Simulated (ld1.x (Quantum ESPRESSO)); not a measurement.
# Logarithmic derivatives: Pd (Z = 46), PAW

ld1.x (Quantum ESPRESSO) 7.5 input, shortened:

```
&input
   title='Pd', zed=46., rel=1, dft='PZ', iswitch=3,
   config='[Kr] 4d10 5s0 5p0'
 /
 &inputp
   pseudotype=3, lpaw=.true., tm=.true., lloc=-1, rcloc=2.65,
   nlcc=.true., new_core_ps=.true., rcore=1.25,
   which_augfun='BESSEL', rmatch_augfun=0.90
 /
6
5S  1  0   0.00   0.00  2.65  2.80  0.0
5S  1  0   0.00   0.60  2.65  2.80  0.0
4P  2  1   6.00   0.00  1.65  2.05  0.0
5P  3  1   0.00   0.00  1.65  2.05  0.0
4D  3  2  10.00   0.00  1.25  1.65  0.0
4D  3  2   0.00   1.60  1.25  1.65  0.0
 &test
   configts(1)='4p6 4d10 5s0 5p0'
 /
```

The phase is arctan(r·u′/u) with u = r·R(r), unwrapped; energies in Ry, scanned from -6 to 5 Ry. A pole is an energy at which the radial function vanishes at the test radius. The pseudo phase is shifted by a multiple of π to meet the all-electron one at the reference energy, and phase errors are pseudo minus all-electron; the curves can meet again beyond the range given. Levels narrower than the energy grid can be missing from the lists of poles.

**Question.** For each channel, where are the poles, and over which energies does the pseudopotential scatter like the atom?

**Answer.**

```json
{"channel": "s", "radius (bohr)": "3.05", "reference energy (Ry)": "-0.27", "poles, all-electron": "1.00", "poles, pseudo": "1.00, 3.95", "unbroken range about the reference energy with phases within 0.05 rad": "below 2.9", "phase error 1 Ry above the reference energy (rad)": "-0.000"}
{"channel": "p", "radius (bohr)": "3.05", "reference energy (Ry)": "-0.03", "poles, all-electron": "-3.76, 1.95", "poles, pseudo": "-3.76, 1.95", "unbroken range about the reference energy with phases within 0.05 rad": "below 4.4", "phase error 1 Ry above the reference energy (rad)": "-0.000"}
{"channel": "d", "radius (bohr)": "3.05", "reference energy (Ry)": "-0.32", "poles, all-electron": "-0.17, 3.80", "poles, pseudo": "-0.17, 3.81", "unbroken range about the reference energy with phases within 0.05 rad": "the whole range", "phase error 1 Ry above the reference energy (rad)": "+0.000"}
```

Phases in the d channel:

```csv
E (Ry),all-electron,pseudo
-6.00,1.439,1.439
-5.74,1.436,1.436
-5.48,1.433,1.433
-5.22,1.430,1.430
-4.96,1.426,1.426
-4.70,1.422,1.422
-4.44,1.418,1.418
-4.18,1.414,1.414
-3.92,1.409,1.409
-3.66,1.403,1.403
-3.40,1.397,1.397
-3.14,1.391,1.391
-2.88,1.383,1.383
-2.62,1.374,1.374
-2.36,1.364,1.364
-2.10,1.352,1.352
-1.84,1.337,1.337
-1.58,1.318,1.318
-1.32,1.292,1.292
-1.06,1.253,1.253
-0.80,1.179,1.179
-0.54,0.920,0.920
-0.28,-1.309,-1.309
-0.02,-1.710,-1.710
0.24,-1.823,-1.823
0.50,-1.912,-1.912
0.76,-2.021,-2.021
1.02,-2.192,-2.192
1.28,-2.519,-2.519
1.54,-3.162,-3.162
1.80,-3.853,-3.853
2.06,-4.220,-4.220
2.32,-4.402,-4.402
2.58,-4.507,-4.507
2.84,-4.575,-4.575
3.10,-4.624,-4.624
3.36,-4.662,-4.662
3.62,-4.693,-4.692
3.88,-4.720,-4.720
4.14,-4.745,-4.744
4.40,-4.770,-4.768
4.66,-4.795,-4.793
4.92,-4.822,-4.819
```

Time and hardware: the run behind this took 1.7 s (wall time) on one thread (processor not recorded).
